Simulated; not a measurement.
Reactions of C$_{2}$H$_{7}$FSi$_{2}$, SMILES `FC1[SiH2]C[SiH2]1`.

Computed with an electronic-structure code on PBE0-D4/def2-TZVP structures; ΔE is electronic, products minus reactants. CCSD(T)/CBS adds triple-zeta CCSD(T) − MP2 to the extrapolated MP2 energy (def2 sets, frozen cores). This one scheme is used for every species, atoms too. Open shells (•) are unrestricted, without spin–orbit coupling. Spin–orbit coupling would lower the free atoms: a little for C, F, Si. Each species was taken in one conformer, which may not be the lowest.

(1) Order these by ΔE at CCSD(T)/CBS, lowest first. (Best estimate.)
A. `FC1[SiH2]C[SiH2]1` + H₂S → `SC1[SiH2]C[SiH2]1` + H–F
B. `FC1[SiH2]C[SiH2]1` → `F[C@H]1C[Si@H]1[SiH3]`
C. `FC1[SiH2]C[SiH2]1` → 2 C• + F• + 7 H• + 2 Si•
D. `FC1[SiH2]C[SiH2]1` → `C=C[SiH2][SiH2]F`
E. `FC1[SiH2]C[SiH2]1` → `CC1(F)[SiH2][SiH2]1`
F. `FC1[SiH2]C[SiH2]1` → `C[C@H]1[SiH2][Si@@H]1F`

Largest T1 diagnostic: 0.013, for `CC1(F)[SiH2][SiH2]1`.

Results:

(1) D (-143.4 kJ/mol), F (-106.5 kJ/mol), A (-74.9 kJ/mol), B (+103.8 kJ/mol), E (+121.9 kJ/mol), C (+4209.5 kJ/mol).

Wall-clock times of runs on species here (2 to 13 atoms): PBE0-D4/def2-TZVP relaxation (8 runs), 0.6 to 45 s each; PBE0-D4/def2-TZVP vibrational analysis (4 runs), 1.2 s to 3.8 min each. They ran on 2 to 4 threads of various AMD EPYC, Arm Neoverse and Intel Xeon processors (where recorded). Some hosts were shared, and the program was a development build.
